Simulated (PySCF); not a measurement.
Problem. What does the PBE0-D3(BJ)/def2-SVP structure of NbCp2(CN)2 (`N#[C][Nb+2]12345678([C]#N)(<-[cH]9[cH]->1[cH]->2[cH-]->3[cH]->49)<-[cH]1[cH]->5[cH]->6[cH-]->7[cH]->81`) [radical] look like in three dimensions? (Doublet state.)

Solution. 
```xyz
25
C12H10N2Nb angstrom
Nb     0.248    0.007   -0.007
C     -1.536    0.171    1.530
C     -0.611    1.195    1.862
C      0.581    0.564    2.318
C      0.388   -0.836    2.271
C     -0.913   -1.087    1.769
H     -2.553    0.321    1.170
H     -0.772    2.270    1.787
H      1.492    1.072    2.628
H      1.125   -1.590    2.537
H     -1.356   -2.070    1.611
C     -1.476   -0.616   -1.545
C     -0.276   -1.203   -2.005
C      0.614   -0.148   -2.356
C     -0.057    1.086   -2.147
C     -1.339    0.801   -1.629
H     -2.356   -1.153   -1.193
H     -0.051   -2.267   -2.055
H      1.636   -0.267   -2.712
H      0.364    2.075   -2.316
H     -2.092    1.537   -1.350
C      1.792    1.500   -0.045
N      2.587    2.353   -0.069
C      1.819   -1.458   -0.027
N      2.630   -2.296   -0.059
```

Orientation and origin are arbitrary. Atoms count from 1 in this order. Nb1 (niobium bonded to 12 C) has angles from 33.9° to 172.5°. The 12 C–Nb bonds span 2.148 Å (Nb1–C22) to 2.433 Å (Nb1–C5), a spread of 0.285 Å.

Bonds between heavy atoms (Å): Nb1–C2 2.361, Nb1–C3 2.376, Nb1–C4 2.414, Nb1–C5 2.433, Nb1–C6 2.388, Nb1–C12 2.393, Nb1–C13 2.394, Nb1–C14 2.383, Nb1–C15 2.417, Nb1–C16 2.404, Nb1–C22 2.148, Nb1–C24 2.148, C2–C3 1.420, C2–C6 1.424, C3–C4 1.424, C4–C5 1.414, C5–C6 1.417, C12–C13 1.413, C12–C16 1.426, C13–C14 1.424, C14–C15 1.421, C15–C16 1.412, C22–N23 1.167, C24–N25 1.167.

Computed with PBE0-D3(BJ)/def2-SVP geometry optimisation, gas phase, def2 core potentials past Kr in PySCF.

Point group: C1 (no symmetry element, even within 0.4 Å). No PBE0-D3(BJ)/def2-SVP frequencies stand behind this structure, so it isn't proved a minimum. ⟨S²⟩ = 0.760 (exact for a doublet: 0.75). Torsions: Nb1–C2–C3–Nb1 0°, Nb1–C2–C6–Nb1 0°, Nb1–C3–C4–Nb1 0°, Nb1–C4–C5–Nb1 0°, Nb1–C5–C6–Nb1 0°. The optimiser warned: forces and energy converged, displacements not (flat surface).

The PBE0-D3(BJ)/def2-SVP geometry optimisation behind this (25 atoms in its input) took 68 min (wall time) on one thread of Arm Neoverse V2, with a peak memory of 2.2 GiB. The host was shared with other jobs, which can slow a run.
